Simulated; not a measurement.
Problem. Valence configurations of the rutherfordium ion Rf2+ (all share [Rn]). All-electron calculation, scalar-relativistic Kohn-Sham, PBEsol, spin-polarised, spherical densities, point nucleus; open shells are filled with parallel spins first (spin-orbit coupling, left out, can overturn this in heavy ions). Program: a radial shooting solver on a logarithmic mesh with Libxc functionals. Order these by energy: 5f14 7s2; 5f14 7s1 7p1; 5f13.5 7s2 7p0.5; 5f12.5 7s2 7p1.5; 5f12 6d2 7s2; 5f12 6d0.5 7s2 7p1.5; 5f13 6d1 7s2; 5f12 7s2 7p2; 5f13 7s1 7p2; 5f13 6d1 7s1 7p1.

Solution. From the lowest, in eV above it: 5f14 7s2 0.000; 5f14 7s1 7p1 6.993; 5f13.5 7s2 7p0.5 12.652; 5f13 6d1 7s2 19.657; 5f13 6d1 7s1 7p1 26.608; 5f13 7s1 7p2 34.344; 5f12 6d2 7s2 42.593; 5f12.5 7s2 7p1.5 43.150; 5f12 6d0.5 7s2 7p1.5 56.117; 5f12 7s2 7p2 61.121. NIST lists [Rn] 5f14 7s2 as the ground configuration; this level of theory agrees among the configurations tried. The energies are those of spherical high-spin densities, not of single terms.

Time and hardware: 10 timed runs behind this needed 0.39 to 0.42 s of wall time each (median 0.4 s), on one thread (processor not recorded).
